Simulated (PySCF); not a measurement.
CH2N, charge -1, singlet, at a GFN2-xTB geometry (a state made from the parent by changing its charge) (in this run its highest filled SCF level lies above zero, so its values depend strongly on the basis, on diffuse functions most of all); BLYP/def2-SVP run with PySCF.

The PySCF input:
```python
from pyscf import gto, scf, dft

mol = gto.Mole()
mol.atom = '''
    C    -0.45183681    0.10092825    0.01790786
    N     0.72065463   -0.16097496   -0.02856204
    H    -1.37137547   -0.66351356    0.09251009
    H    -0.96218607    1.18476876   -0.00002295
'''
mol.basis = 'def2-svp'
mol.charge = -1
mol.verbose = 4
mol.build()

mf = dft.RKS(mol)
mf.xc = 'blyp'
mf.kernel()
```

It wrote (shortened):

```
PySCF version 2.14.0

[INPUT] verbose = 4
[INPUT] num. atoms = 4
[INPUT] num. electrons = 16
[INPUT] charge = -1
[INPUT] spin (= nelec alpha-beta = 2S) = 0
[INPUT] symmetry False subgroup None
[INPUT] Mole.unit = angstrom
[INPUT] Symbol           X                Y                Z      unit          X                Y                Z       unit  Magmom
[INPUT]  1 C     -0.451836810000   0.100928250000   0.017907860000 AA   -0.853847823897   0.190726750732   0.033840950877 Bohr   0.0
[INPUT]  2 N      0.720654630000  -0.160974960000  -0.028562040000 AA    1.361839881100  -0.304198587313  -0.053974433159 Bohr   0.0
[INPUT]  3 H     -1.371375470000  -0.663513560000   0.092510090000 AA   -2.591524052247  -1.253858908335   0.174818733859 Bohr   0.0
[INPUT]  4 H     -0.962186070000   1.184768760000  -0.000022950000 AA   -1.818268153172   2.238888477341  -0.000043369215 Bohr   0.0

nuclear repulsion = 27.5031872429258
number of shells = 18
number of NR pGTOs = 62
number of NR cGTOs = 38
basis = def2-svp
ecp = {}

******** <class 'pyscf.dft.rks.RKS'> ********
method = RKS
initial guess = minao
damping factor = 0
level_shift factor = 0
DIIS = <class 'pyscf.scf.diis.CDIIS'>
diis_start_cycle = 1
diis_space = 8
diis_damp = 0
SCF conv_tol = 1e-09
SCF conv_tol_grad = None
SCF max_cycles = 50
direct_scf = True
direct_scf_tol = 1e-13
XC library pyscf.dft.libxc version 7.1.2
    S. Lehtola, C. Steigemann, M. J. T. Oliveira, and M. A. L. Marques,  SoftwareX 7, 1–5 (2018)
XC functionals = blyp
    A. D. Becke,  Phys. Rev. A 38, 3098 (1988)
    C. Lee, W. Yang, and R. G. Parr,  Phys. Rev. B 37, 785 (1988)
    B. Miehlich, A. Savin, H. Stoll, and H. Preuss,  Chem. Phys. Lett. 157, 200 (1989)
radial grids:
    Treutler-Ahlrichs [JCP 102, 346 (1995); DOI:10.1063/1.469408] (M4) radial grids

becke partition: Becke, JCP 88, 2547 (1988); DOI:10.1063/1.454033
pruning grids: <function nwchem_prune>
grids dens level: 3
symmetrized grids: False
atomic radii adjust function: <function treutler_atomic_radii_adjust>
small_rho_cutoff = 0
Set gradient conv threshold to 3.16228e-05
Initial guess from minao.
tot grids = 47640
init E= -93.9081390078354
  HOMO = -0.215939598760365  LUMO = -0.0685226778331507  gap/eV = 4.01142
cycle= 1 E= -93.7242249086682  delta_E= 0.184  |g|= 0.71  |ddm|= 2.14

WARN: HOMO 0.281888273244131 == LUMO 0.281923900587099

cycle= 2 E= -92.1193815098267  delta_E=  1.6  |g|= 1.91  |ddm|= 17.2
  HOMO = 0.129553519898854  LUMO = 0.274676676701856  gap/eV = 3.94900
cycle= 3 E= -93.815749449288  delta_E= -1.7  |g|= 0.435  |ddm|= 17.2
  HOMO = 0.114305974688952  LUMO = 0.238915256733884  gap/eV = 3.39079
cycle= 4 E= -93.8542712350947  delta_E= -0.0385  |g|= 0.204  |ddm|= 0.43
  HOMO = 0.140822131429436  LUMO = 0.261087334507715  gap/eV = 3.27258
cycle= 5 E= -93.8669239621936  delta_E= -0.0127  |g|= 0.0261  |ddm|= 0.519
  HOMO = 0.143600310180107  LUMO = 0.266132663536322  gap/eV = 3.33428
cycle= 6 E= -93.8671640681449  delta_E= -0.00024  |g|= 0.00232  |ddm|= 0.0577
  HOMO = 0.143354033668491  LUMO = 0.265830938577968  gap/eV = 3.33277
cycle= 7 E= -93.8671657420768  delta_E= -1.67e-06  |g|= 0.000218  |ddm|= 0.00341
  HOMO = 0.143409878783737  LUMO = 0.265863418869242  gap/eV = 3.33213
cycle= 8 E= -93.8671657549376  delta_E= -1.29e-08  |g|= 5.45e-05  |ddm|= 0.000487
  HOMO = 0.143419170362072  LUMO = 0.265863967916958  gap/eV = 3.33189
cycle= 9 E= -93.8671657559292  delta_E= -9.92e-10  |g|= 1.5e-05  |ddm|= 0.000247
  HOMO = 0.143414988250069  LUMO = 0.265864826587768  gap/eV = 3.33203
Extra cycle  E= -93.8671657555949  delta_E= 3.34e-10  |g|= 4.03e-05  |ddm|= 0.000137
converged SCF energy = -93.8671657555949
```
